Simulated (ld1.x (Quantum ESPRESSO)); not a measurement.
**Configuration tests for O (Z = 8) (ultrasoft)**

* Element: O (Z = 8)
* Generator: ld1.x (Quantum ESPRESSO) 7.5
* Type: ultrasoft
* Functional: PBE
* Relativity: non-relativistic
* Frozen core: [He]
* Valence charge: 6
* Reference configuration: 2s1.5 2p4.5
* Partial waves: 2s (bound): rcut 0.70, rcutus 0.90 bohr; 2s channel at 3.35 Ry: rcut 0.70, rcutus 0.90 bohr; 2p (bound): rcut 1.40, rcutus 1.55 bohr; 2p channel at 0.15 Ry: rcut 1.40, rcutus 1.55 bohr; 3d channel at -0.05 Ry: rcut 0.90, rcutus 1.25 bohr
* Local potential: all-electron potential smoothed inside 0.70 bohr (lloc = -1)
* Core correction: a·sin(br)/r model core inside 0.60 bohr
* Augmentation charge: built from norm-conserving waves at rcut, not smoothed further

Energies are relative to the spin-unpolarised reference configuration 2s1.5 2p4.5; without spin polarisation the order of configurations can differ from experiment. The frozen-core shift is the all-electron ΔE with the core orbitals held at their reference shape minus the fully relaxed ΔE.

Its overlap operator is not positive definite in a basis up to 400 Ry (lowest eigenvalue d -4.82), so the file is unfit for use: the generalised eigenproblem breaks down once the basis is large enough, and its test numbers describe a broken file.

```tsv
valence configuration	charge	ΔE all-electron (eV)	error AE − PS (meV)	frozen-core shift (meV)
2s2 2p4	0	-7.443	+3.0	+0.1
2s2 2p3	+1	8.996	+45	+0.2
2s2 2p2	+2	42.589	+230	+1.1
2s2 2p4.3	-0.3	-9.568	+0.4	+0.1
2s1 2p4	+1	24.165	-2.4	+0.2
2s2 2p1	+3	96.461	+764	+5.9
2s2 2p0	+4	173.363	+2001	+22
```

Levels in the configuration 2s2 2p0:

| level | all-electron (eV) | pseudo (eV) |
| --- | --- | --- |
| 2s | -102.635 | -101.809 |

The ghost test of this file was not conclusive.

The run behind this needed 2.6 s of wall time on one thread (processor not recorded).
